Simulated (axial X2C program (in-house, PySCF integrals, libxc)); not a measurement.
**Which molecule has these constants?**

Calculated with an axial X2C code built on PySCF integrals, spin-free (one-electron X2C) or two-component (2c: spin–orbit coupling with atomic mean-field Coulomb and Gaunt terms, which also bring small scalar terms), in Dyall basis sets with cores contracted in-house; open shells are unrestricted.

A two-component PBE0 calculation in a Dyall 3-zeta basis gave Re = 2.243 Å, ωe = 369.3 cm⁻¹, De = 2.16 eV, Ω = 1.

Question: Which molecule is it?
A. SiF⁻
B. SiI⁻
C. SiAt⁻
D. SiCl⁻
E. SiBr⁻

Answer: D. The others have SiF⁻ 1.697 Å and 664.8 cm⁻¹ (Ω = 1); SiBr⁻ 2.421 Å and 289.4 cm⁻¹ (Ω = 1); SiI⁻ 2.652 Å and 246.5 cm⁻¹ (Ω = 1); SiAt⁻ 2.775 Å and 219.9 cm⁻¹ (Ω = 1).

Each entry is the lowest single determinant of a limited PBE0 search at one distance. De goes to single-determinant-based atoms at the same level (for ions the charge split of lowest energy) and is withheld (n/a) where an atom does not fit its ground term or J level. Main or longest-lived isotopes. One determinant is a doubtful description, or other states lie close, for SiCl⁻, SiF⁻, SiBr⁻, SiI⁻, SiAt⁻; these need not be ground states, and all values refer to the states named. Some open-shell Ω = 0 determinants are out of reach, so the Ω given for SiCl⁻, SiF⁻, SiBr⁻, SiI⁻, SiAt⁻ need not be the lowest component. With several unpaired electrons the Ω given is that of one determinant, not necessarily of the lowest component. Some light 2c atoms are not at their ground J level, so De misses part of their lowering (0.04 eV or less). The functionals have no current term, which raises determinants with orbital currents.

Time and hardware: 5 timed runs behind this (inputs of 2 atoms) needed 3.1 to 15 s of wall time each (median 5.5 s), on one thread of various Arm Neoverse and Intel Xeon processors (where recorded). Some hosts were shared with other jobs.
